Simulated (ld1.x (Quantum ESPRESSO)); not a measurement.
## Fr: excitation energies, all-electron against TM

* Element: francium
* Generator: ld1.x (Quantum ESPRESSO) 7.5
* Type: norm-conserving Troullier–Martins (Kleinman–Bylander form)
* Functional: PBE
* Relativity: scalar-relativistic
* Frozen core: [Xe] 4f14 5d10
* Valence charge: 9
* Reference configuration: 6s2 6p6 7s1 7p0
* Partial waves: 6s (bound): rc 2.90 bohr; 6p (bound): rc 3.25 bohr; 6d channel at -0.2 Ry: rc 3.50 bohr
* Local potential: all-electron potential smoothed inside 2.75 bohr (lloc = -2)
* Core correction: a·sin(br)/r model core, default radius (core density twice the valence density)

Occupied shells without a wave of their own: 7s. They enter only through the test configuration that unscreens the potential, and ld1.x also counts them in the model core charge.

Energies are relative to the spin-unpolarised reference configuration 6s2 6p6 7s1 7p0; without spin polarisation the order of configurations can differ from experiment.

ld1.x takes every shell without a wave as core, so the model core holds the 7s electrons as well and exchange and correlation see them twice. This cancels in the reference configuration, but the file is broken for other ones, and its errors say nothing about a proper core correction.

```json
{"valence configuration": "6s2 6p6 7s0 7p0", "charge": "+1", "ΔE all-electron (eV)": "4.036", "error AE − PS (meV)": "-2059"}
{"valence configuration": "6s2 6p6 7s0.5 7p0", "charge": "+0.5", "ΔE all-electron (eV)": "1.534", "error AE − PS (meV)": "-781"}
{"valence configuration": "6s2 6p6 7s0 7p1", "charge": "0", "ΔE all-electron (eV)": "1.607", "error AE − PS (meV)": "-1658"}
{"valence configuration": "6s1 6p6 7s1 7p0", "charge": "+1", "ΔE all-electron (eV)": "33.308", "error AE − PS (meV)": "+524"}
{"valence configuration": "6s2 6p5 7s1 7p0", "charge": "+1", "ΔE all-electron (eV)": "16.276", "error AE − PS (meV)": "+327"}
```

These tests converged, but a pseudo level misses the all-electron one widely, so the file describes the atom poorly there or has found another state: 6s2 6p6 7s0.5 7p0: 7s by 2.0 eV; 6s1 6p6 7s1 7p0: 7s by 2.9 eV; 6s2 6p5 7s1 7p0: 7s by 2.5 eV.

A Bessel basis up to 400 Ry misses an occupied level by 0.03 Ry, so cutoffs and ghosts were not judged. The potential misses its own reference levels by up to 1.1 eV, so it is not fit for use.

The calculation behind this needed 1.4 s on one thread (processor not recorded).
